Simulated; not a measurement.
Values are calculated unless marked as measured or tabulated.
Species: Db II. Configuration: [Rn] 5f14 6d2 7s2. Level of theory: Dirac Kohn-Sham, PBEsol, spin-unpolarised, spherical densities, point nucleus; open shells fill j = l - 1/2 first (a radial shooting solver on a logarithmic mesh with Libxc functionals).

Unscreened Slater integrals over Kohn-Sham orbitals (eV). Large and small components are both included. Empty in this configuration: 6d5/2.

integral           value
F0(6d3/2,6d3/2)   11.153
F2(6d3/2,6d3/2)   5.7961
F0(6d3/2,7s1/2)   9.3729
G2(6d3/2,7s1/2)   3.5327
F0(6d3/2,5f7/2)   14.129
F2(6d3/2,5f7/2)   4.1531
G3(6d3/2,5f7/2)   1.5256
G5(6d3/2,5f7/2)   1.1689
F0(6d3/2,5f5/2)   14.176
F2(6d3/2,5f5/2)   4.0388
G1(6d3/2,5f5/2)   1.7618
G3(6d3/2,5f5/2)   1.4109
F0(6d3/2,6d5/2)   10.745
F2(6d3/2,6d5/2)   5.5571
G2(6d3/2,6d5/2)   5.5353
G4(6d3/2,6d5/2)   3.6371
F0(7s1/2,7s1/2)   8.4493
F0(7s1/2,5f7/2)   10.736
G3(7s1/2,5f7/2)  0.51258
F0(7s1/2,5f5/2)   10.759
G3(7s1/2,5f5/2)  0.48690
F0(7s1/2,6d5/2)   9.1589
G2(7s1/2,6d5/2)   3.8093
F0(5f7/2,5f7/2)   27.015
F2(5f7/2,5f7/2)   13.498
F4(5f7/2,5f7/2)   8.8733
F6(5f7/2,5f7/2)   6.5420
F0(5f7/2,5f5/2)   27.399
F2(5f7/2,5f5/2)   13.695
F4(5f7/2,5f5/2)   9.0077
G2(5f7/2,5f5/2)   13.664
G4(5f7/2,5f5/2)   8.9912
G6(5f7/2,5f5/2)   6.6319
F0(5f7/2,6d5/2)   13.265
F2(5f7/2,6d5/2)   3.6168
F4(5f7/2,6d5/2)   1.7625
G1(5f7/2,6d5/2)   1.5276
G3(5f7/2,6d5/2)   1.2276
G5(5f7/2,6d5/2)  0.94771
F0(5f5/2,5f5/2)   27.799
F2(5f5/2,5f5/2)   13.913
F4(5f5/2,5f5/2)   9.1604
F0(5f5/2,6d5/2)   13.304
F2(5f5/2,6d5/2)   3.5103
F4(5f5/2,6d5/2)   1.6823
G1(5f5/2,6d5/2)   1.3737
G3(5f5/2,6d5/2)   1.1308
G5(5f5/2,6d5/2)  0.88002
F0(6d5/2,6d5/2)   10.383
F2(6d5/2,6d5/2)   5.3813
F4(6d5/2,6d5/2)   3.5305

Run time: the calculation behind this took 0.27 s of wall time on one thread (processor not recorded).
